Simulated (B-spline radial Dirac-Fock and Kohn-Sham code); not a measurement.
How the binding energies of Fm add up

System: neutral fermium, 1s2 2s2 2p6 3s2 3p6 3d10 4s2 4p6 4d10 4f14 5s2 5p6 5d10 5f12 6s2 6p6 7s1 7p1 (an excited configuration); nuclear rms radius 5.8852 fm (A = 257).

Input of the calculation (task.json; shells as n, l, electrons):

```json
{"items": [{
  "Z": 100,
  "q": 0,
  "cfg": [[1, 0, 2], [2, 0, 2], [2, 1, 6], [3, 0, 2], [3, 1, 6], [3, 2, 10], [4, 0, 2], [4, 1, 6], [4, 2, 10], [4, 3, 14], [5, 0, 2], [5, 1, 6], [5, 2, 10], [5, 3, 12], [6, 0, 2], [6, 1, 6], [7, 0, 1], [7, 1, 1]],
  "A": 257,
  "rrms": 5.8852,
  "do": ["binding"]
}]}
```

Run with: `python xray_run.py task.json out`

Level of theory: Dirac-Fock ΔSCF + Breit + QED; a radial atomic solver. Electron correlation is not included. Energies are counted from the vacuum level. Subshells whose hole state is unreliable or did not converge are left out.

All terms are in eV, carry their sign (relaxation lowers the binding energy) and add up to the binding energy; ⟨r⟩ is the mean radius of the orbital in the initial state.

```tsv
subshell	−ε (Koopmans)	relaxation	Gaunt	retardation	self-energy	vacuum polarisation	binding energy	⟨r⟩ (bohr)
1s	143033.2	-116.83	-714.90	69.69	-483.81	137.64	141925.0	0.012
2s	27806.0	-71.44	-91.21	7.36	-84.08	23.44	27590.1	0.049
2p1/2	26871.3	-77.94	-152.46	13.36	-11.24	3.77	26646.8	0.040
2p3/2	21019.3	-69.96	-91.78	22.98	-7.86	-0.65	20872.0	0.051
3s	7294.6	-42.78	-18.84	1.60	-19.77	5.57	7220.4	0.129
3p1/2	6866.5	-44.63	-31.07	2.16	-3.20	1.00	6790.7	0.121
3p3/2	5476.7	-40.19	-18.16	4.80	-2.18	-0.21	5420.7	0.141
3d3/2	4815.9	-44.26	-13.79	1.41	1.13	-0.23	4760.2	0.121
3d5/2	4550.7	-42.88	-9.76	1.53	0.48	-0.21	4499.8	0.127
4s	1994.9	-22.60	-4.59	0.40	-5.44	1.54	1964.2	0.279
4p1/2	1795.3	-22.88	-7.63	0.50	-0.79	0.27	1764.8	0.276
4p3/2	1413.7	-20.51	-4.01	1.20	-0.52	-0.07	1389.8	0.314
4d3/2	1100.0	-20.99	-2.45	0.21	0.34	-0.07	1077.1	0.308
4d5/2	1031.9	-20.33	-1.46	0.25	0.18	-0.07	1010.4	0.318
5s	475.9	-11.17	-1.10	0.09	-1.44	0.41	462.7	0.572
5p1/2	391.6	-10.80	-1.78	0.10	-0.17	0.06	379.0	0.589
5p3/2	293.8	-9.27	-0.83	0.28	-0.10	-0.02	283.9	0.668
5d3/2	168.4	-8.29	-0.34	0.02	0.10	-0.02	159.8	0.733
5d5/2	153.4	-7.81	-0.13	0.03	0.06	-0.02	145.5	0.761
5f	14.29	-4.90	0.14	-0.03	0.05	-0.01	9.54	1.117
6p1/2	46.04	-2.94	-0.27	0.01	-0.02	0.01	42.83	1.409
6p3/2	29.70	-2.15	-0.09	0.04	0.00	-0.01	27.49	1.689
7s	7.26	-0.34	-0.01	0.00	-0.02	0.01	6.90	3.915
7p	3.13	-0.05	0.00	0.00	0.00	0.00	3.08	6.475
```

For the deepest level, K (1s), the Breit terms make up -0.455 % of the binding energy, QED -0.244 % and orbital relaxation -0.082 %.
